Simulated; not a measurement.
Results of a calculation; reference values are marked as such.
Ac, 89 electrons, occupied as [Rn] 6d1 7s2 (the NIST ground configuration).

Code: a radial shooting solver on a logarithmic mesh with Libxc functionals. Model: scalar-relativistic Kohn-Sham, PBEsol, spin-polarised, spherical densities, finite nucleus; open shells are filled with parallel spins first (spin-orbit coupling, left out, can overturn this in heavy ions); Fermi nuclear charge, rms radius 5.6697 fm.

Energy parts (Ry):
| part | energy |
|---|---|
| total | -51370.1198 |
| kinetic | 59559.9888 |
| electron-nucleus | -129322.3478 |
| Hartree | 19268.7487 |
| exchange-correlation | -876.5095 |

Orbitals (lengths in bohr, moments of r in powers of bohr; r(max) is where P^2 peaks):
orbital  occ.  eigenvalue (Ry)    r(max)
1s down     1        -7861.019  0.008621
1s up       1        -7861.019  0.008621
2s up       1        -1451.421   0.05082
2s down     1        -1451.420   0.05082
2p up       3        -1219.792   0.04303
2p down     3        -1219.791   0.04303
3s up       1        -361.9476    0.1436
3s down     1        -361.9473    0.1436
3p up       3        -297.0427    0.1455
3p down     3        -297.0424    0.1455
3d up       5        -237.6194    0.1188
3d down     5        -237.6188    0.1188
4s up       1        -89.89751    0.3205
4s down     1        -89.89690    0.3205
4p up       3        -68.65495    0.3409
4p down     3        -68.65437    0.3409
4d up       5        -46.23541    0.3446
4d down     5        -46.23471    0.3446
4f up       7        -22.10915    0.3019
4f down     7        -22.10838    0.3019
5s up       1        -19.28716    0.6740
5s down     1        -19.28492    0.6740
5p up       3        -12.86755    0.7485
5p down     3        -12.86546    0.7485
5d up       5         -5.88740    0.8571
5d down     5         -5.88550    0.8571
6s up       1         -2.98619     1.462
6s down     1         -2.97579     1.461
6p up       3         -1.48909     1.751
6p down     3         -1.46798     1.746
7s up       1         -0.30449     3.733
7s down     1         -0.27491     3.773
6d up       1         -0.18129     2.660
6d down     0         -0.14860     2.649

The highest occupied level is 6d up at -2.467 eV. The density falls to 0.001 e/bohr^3 at r = 5.54 bohr. The electron density at the nucleus is 5.302e+06 e/bohr^3 (large components only). Spin moment in Bohr magnetons: 1. For comparison, the ionisation energy in NIST's Atomic Spectra Database is 5.380 eV (measured). In exact Kohn-Sham theory the highest level is minus the ionisation energy, but local and semilocal functionals leave it too shallow, through self-interaction and a potential that decays too fast; potentials with the right tail come closer. Summed over all electrons, <r^2> = 110.6 bohr^2, which gives a Langevin (diamagnetic) susceptibility term of -87.6 x 10^-6 cm^3/mol. The spin density at the nucleus is -0.315 e/bohr^3 (1s 0.015, 2s -0.177, 3s -0.012, 4s 0.128, 5s -0.063, 6s -6.258, 7s 6.053).

The run behind this took 0.24 s (wall time) on one thread (processor not recorded).
